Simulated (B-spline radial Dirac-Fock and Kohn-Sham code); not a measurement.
# X-ray scattering factor of Tl²⁸⁺

System: the Tl²⁸⁺ ion, [Kr] 4d10 4f7.

The computed values come from a radial finite-basis atomic code: Dirac-Fock orbitals of the configuration average with a finite nucleus. f₀ is the Fourier transform of the spherical electron density, S the Waller-Hartree incoherent function, and s = sin θ/λ.

```
s (Å⁻¹)      f₀       S
      0  53.000   0.000
   0.09  52.689   0.232
   0.11  52.536   0.345
   0.13  52.354   0.481
   0.15  52.142   0.637
   0.18  51.772   0.910
   0.22  51.181   1.342
   0.26  50.486   1.846
   0.31  49.482   2.567
   0.37  48.098   3.546
   0.44  46.276   4.810
   0.52  43.981   6.366
   0.62  40.909   8.395
   0.74  37.118  10.838
   0.88  32.823  13.580
   1.05  28.140  16.658
   1.24  23.865  19.768
   1.48  19.944  23.281
   1.76  16.992  26.888
    2.1  14.708  30.592
    2.5  12.653  34.050
   2.97  10.446  37.122
   3.53   8.197  39.858
```

f₀ starts at the number of electrons, 53, and has fallen to half at s ≈ 1.12 Å⁻¹. The sum of ⟨r²⟩ over the electrons is 5.238 bohr².
